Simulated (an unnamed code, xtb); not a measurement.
One start, two levels: CH6Cl2Si2 (intended: SMILES [SiH3][SiH2]C(Cl)Cl), all coordinates scaled by 1.20.

```xyz
11

Si     0.4861    -1.3851     1.4989
Si    -0.1149    -0.4951    -0.9606
C     -0.4285     1.7267    -0.9488
Cl    -2.0403     2.2240     0.3592
Cl     1.3515     2.7064    -0.2950
H      1.9638    -0.6001     2.0585
H      0.7250    -3.1324     1.4494
H     -0.8382    -0.9985     2.5989
H     -1.5885    -1.2878    -1.5198
H      1.2080    -0.8902    -2.0591
H     -0.7239     2.1320    -2.1818
```
Charge 0, spin multiplicity 1.

With GFN2-xTB as run in xtb 6.7.1 the first stationary point (very flat minimum (lowest mode 3 cm⁻¹; its symmetry is not resolved)) lies 5.66 eV below the start; the intended bonds are there; point group Cs.

Problem. What does PBE0/def2-TZVP, restricted (unnamed code) give from the same start?

Solution. The same connectivity: the first stationary point (minimum) lies 6.04 eV below the start; the intended bonds are there; point group Cs.
Bond lengths (Å): Si1–Si2 2.342, Si1–H6 1.485, Si1–H7 1.488, Si1–H8 1.485, Si2–C3 1.906, Si2–H9 1.488, Si2–H10 1.488, C3–Cl4 1.777, C3–Cl5 1.777, C3–H11 1.088; angles (°): Si2–Si1–H6 110.8, Si2–Si1–H7 107.5, Si2–Si1–H8 110.8, H6–Si1–H7 109.0, H6–Si1–H8 109.8, H7–Si1–H8 109.0, Si1–Si2–C3 111.5, Si1–Si2–H9 111.3, Si1–Si2–H10 111.3, C3–Si2–H9 106.8, C3–Si2–H10 106.8, H9–Si2–H10 108.9, Si2–C3–Cl4 109.9, Si2–C3–Cl5 109.9 (the first ones only).  Bonds are judged by distance (1.2 times the sum of covalent radii, 1.32 for bridging hydrogen, 1.5 where pieces are held stiffly; atoms across a flat four-ring of two O, N, S or halogen bridges, and doubly bridged s-block atoms, are not joined).
